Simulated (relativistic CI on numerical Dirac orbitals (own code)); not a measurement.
Cn76+: q coefficients and field-shift factors

Calculated at this level of theory: Dirac-Coulomb-Breit CI, separate exchange-only KLI orbitals for each configuration, derivatives by finite differences, unscaled Slater integrals, QED left out (own radial code, finite nucleus).

Configurations in the expansion (outside the closed core [Ar] 3d10): 4s²4p⁶, 4s²4p⁵4d, 4s²4p⁵4f, 4s4p⁶4d, 4s4p⁶4f, 4p⁶4d², 4p⁵4d³, 4p⁵4d²4f. Double excitations out of closed p, d and f shells are left out; levels of such configurations are missing from the list, as are those of other unlisted configurations, and high levels can miss mixing partners.

With x = (α/α₀)² − 1 an excitation energy changes as ω = ω₀ + qx; K = 2q/ω₀ is the relative enhancement. Terms are leading LS components, so labels can repeat. The field-shift factor is F = δν/δ⟨r²⟩ for the transition from the lowest level.

Lowest level 4s²4p⁶ ¹S0.

| Level | ω₀ (cm⁻¹) | q (cm⁻¹) | K | F (GHz/fm²) |
| --- | --- | --- | --- | --- |
| 4s²4p⁵4d ³P°0 | 2367497 | 245000 | 0.207 | 454 |
| 4s²4p⁵4d ³P°1 | 2459751 | 258500 | 0.21 | 463 |
| 4s²4p⁵4d ³F°3 | 2475462 | 244800 | 0.198 | 445 |
| 4s²4p⁵4d ³D°2 | 2498610 | 247400 | 0.198 | 457 |
| 4s²4p⁵4d ³F°4 | 3752404 | 1.648e+06 | 0.878 | 833 |
| 4s²4p⁵4d ¹D°2 | 3789884 | 1.65e+06 | 0.871 | 855 |
| 4s²4p⁵4d ³D°3 | 3865546 | 1.65e+06 | 0.854 | 863 |
| 4s²4p⁵4d ¹P°1 | 4123422 | 1.677e+06 | 0.813 | 825 |
| 4s²4p⁵4f ³D1 | 6566887 | 1.685e+06 | 0.513 | 1220 |
| 4s²4p⁵4f ³G4 | 6641057 | 1.667e+06 | 0.502 | 1390 |
| 4s²4p⁵4f ³D2 | 6654595 | 1.688e+06 | 0.507 | 1320 |
| 4s²4p⁵4f ³F3 | 6691915 | 1.671e+06 | 0.499 | 1390 |
| 4s²4p⁵4f ³G5 | 7034379 | 2.065e+06 | 0.587 | 1530 |

At this charge energies of transitions that change n are usually good to better than 1 %, and those within a shell (Δn = 0) to a few per cent.
